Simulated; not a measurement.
The cluster SiC4⁻. Total charge -1; doublet. Geometry r2SCAN-D4/def2-SVP, that of the neutral singlet; atoms count from 1.

```xyz
5

Si   -0.925    1.377    2.400
C    -0.384    0.568    0.995
C     0.023   -0.037   -0.060
C     0.438   -0.652   -1.135
C     0.847   -1.257   -2.199
```

The structure comes from a short search, and lower isomers may exist.

Estimate the Mulliken populations from the PBE0/def2-TZVPD orbitals of the program.


| atom | charge (e) | spin (α − β) |
| --- | --- | --- |
| Si1 | -0.65 | 0.78 |
| C2 | -0.39 | -0.57 |
| C3 | 0.71 | 0.55 |
| C4 | 0.28 | -0.03 |
| C5 | -0.95 | 0.27 |
Mulliken values and Mayer orders depend strongly on the basis. With diffuse functions, as here, like atoms can get unlike values, and bond orders can come out too low or too high.

Where does the spin sit?

Summed by element: Si 0.78, C 0.22, of 1 unpaired in all. Largest on single atoms: Si1 0.78, C2 -0.57, C3 0.55.

And the Mayer bond orders between bonded heavy atoms (over 0.3)?

Si1–C2 1.13 (1.71 Å); C2–C3 1.49 (1.28 Å); C3–C4 1.21 (1.31 Å); C4–C5 0.48 (1.29 Å).
